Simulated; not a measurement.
Species: Ac LVI. Configuration: [Ar] 3d10 4s2 4p4. Method: Dirac Kohn-Sham, PBE, spin-unpolarised, spherical densities, finite nucleus; open shells are shared between the two j in proportion to 2j + 1; Fermi nuclear charge, rms radius 5.6697 fm; computed with a radial shooting solver on a logarithmic mesh with Libxc functionals.

Radial electron density D(r) = 4 pi r^2 rho(r):

r (bohr),D(r) (e/bohr)
0.001021,19.81
0.001298,27.22
0.00165,36.87
0.002097,49.08
0.002645,63.38
0.003362,80.37
0.004274,98.48
0.005434,115.6
0.006853,128.6
0.008711,135.3
0.01107,133.7
0.01408,126.0
0.01775,119.4
0.02257,122.5
0.02869,139.8
0.03648,161.4
0.046,167.2
0.05848,148.6
0.07434,127.1
0.0945,132.9
0.1192,150.1
0.1515,131.0
0.1926,77.55
0.2448,43.33
0.3088,32.76
0.3925,17.54
0.499,4.202
0.6344,0.3672
0.8,0.01084

D(r) has 3 maxima, at r = 0.00936, 0.0435, 0.123 bohr, and minima at 0.0191, 0.0799 bohr, inside which lie 2.07, 10.90 electrons.

The run behind this needed 0.22 s on one thread (processor not recorded).
